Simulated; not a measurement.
`[MgH][O][SiH3]` + `O[CH2][ZnH]` → `[SiH3]O[CH2][ZnH]` + `[OH][MgH]` at 500 K and 1 bar (ligand exchange at the Si–O bond).

Isolated molecules relaxed with PBE0-D4/def2-TZVP; ΔE leaves out vibrations. CCSD(T)/CBS is the MP2 limit (def2-TZVPP, def2-QZVPP) plus CCSD(T) − MP2 in def2-TZVPP, frozen cores. For Mg outer-core shells are correlated without core-valence functions, which leaves a few kJ/mol of doubt a bond. Scalar relativity is left out up to krypton. One conformer a species, not always the lowest.

```csv
species,CCSD(T)/CBS energy (Eh),H − E (kJ/mol),S (J/(mol·K))
`[MgH][O][SiH3]`,-566.62487,126.3,350.0
`O[CH2][ZnH]`,-1893.96502,155.5,338.3
`[SiH3]O[CH2][ZnH]`,-2184.28160,209.2,415.5
`[OH][MgH]`,-276.29839,72.2,285.7
```

H − E and S are ideal-gas, rigid-rotor, harmonic terms from PBE0-D4/def2-TZVP, for one conformer and one mirror image of each species. 1 Eh = 2625.50 kJ/mol, R = 8.31446 J/(mol·K).

**Question.** By hand: ΔE, ΔH, ΔS and ΔG.

**Answer.** ΔE = (-2184.28160) + (-276.29839) − (-566.62487) − (-1893.96502) = 0.00990 Eh = 26.0 kJ/mol. Δ(H − E) = 209.2 + 72.2 − 126.3 − 155.5 = -0.4, so ΔH = 25.6 kJ/mol. ΔS = 415.5 + 285.7 − 350.0 − 338.3 = 12.9 J/(mol·K). ΔG = 25.6 − 500 × (12.9)/1000 = 19.2 kJ/mol.

**Question.** By hand: the equilibrium constant, and the temperature at which ΔG would vanish if ΔH and ΔS stayed fixed.

**Answer.** log₁₀ K = −ΔG/(RT ln 10) = -2.0. ΔG = 0 at ΔH/ΔS = 1984 K, though so small a ΔS makes that figure unsure.

The number of gas molecules stays the same, so ΔS is small and ΔH decides. A doubt of 5 kJ/mol in ΔE shifts log₁₀ K by 0.5 here. Other conformers and mirror images would add mixing entropy, several J/(mol·K) or more a flexible species. Modes under 60 cm⁻¹, often nearly free rotors, make the harmonic entropy too high. These are equilibria of isolated gas molecules and say nothing of rates. Largest T1 diagnostic: 0.014 (customary marks: 0.02 for closed shells, 0.045 for open ones).

Wall-clock times of runs on species here (4 to 10 atoms): PBE0-D4/def2-TZVPP single point (4 runs), 0.4 to 3 s each on 2 to 4 threads; CCSD(T)/def2-QZVPP single point, 7.5 s on 4 threads; MP2/def2-QZVPP single point, 8.5 s on 2 threads; CCSD(T)/def2-TZVPP single point (2 runs), 0.95 to 22 s each on 2 to 4 threads; PBE0-D4/def2-TZVP relaxation (4 runs), 4.4 to 26 s each on 2 to 4 threads; PBE0-D4/def2-TZVP vibrational analysis (4 runs), 4.2 s to 2.2 min each on 2 to 4 threads. They ran on Arm Neoverse V1 or Arm Neoverse V2 (where recorded). Some hosts were shared, so the times are rough. The program was a development build.
